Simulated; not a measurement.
The same ligand exchange along the group Mg, Zn, Cd.

Isolated molecules relaxed with PBE0-D4/def2-TZVP; ΔE leaves out vibrations. CBS: MP2 limit from def2 TZ/QZ plus the TZ coupled-cluster correction, frozen cores. This one scheme is used for every species. Elements past krypton have def2 core potentials. For Cd, Mg outer-core shells are correlated without core-valence functions, which leaves a few kJ/mol of doubt a bond. Scalar relativity is left out up to krypton. Each species was taken in one conformer, which may not be the lowest.

Order these by ΔE at CCSD(T)/CBS, lowest first. (Estimate.)
A. `C[CH2][Cd][CH3]` + NH₃ → `[CH3][Cd][NH2]` + `CC`
B. `C[CH2][Mg][CH3]` + NH₃ → `[CH3][Mg][NH2]` + `CC`
C. `C[CH2][Zn][CH3]` + NH₃ → `[CH3][Zn][NH2]` + `CC`

B (-92.3 kJ/mol), C (-51.6 kJ/mol), A (-30.1 kJ/mol).

Largest T1 diagnostic: 0.014, for `[CH3][Zn][NH2]`.

Wall times of runs on species here: PBE0-D4/def2-TZVP vibrational analysis (8 runs), 7.5 s to 2.6 min each. They ran on 2 to 4 threads of various AMD EPYC and Arm Neoverse processors (where recorded), plus one NVIDIA H100 GPU for one of the runs. Some shared hosts and GPUs; development build.
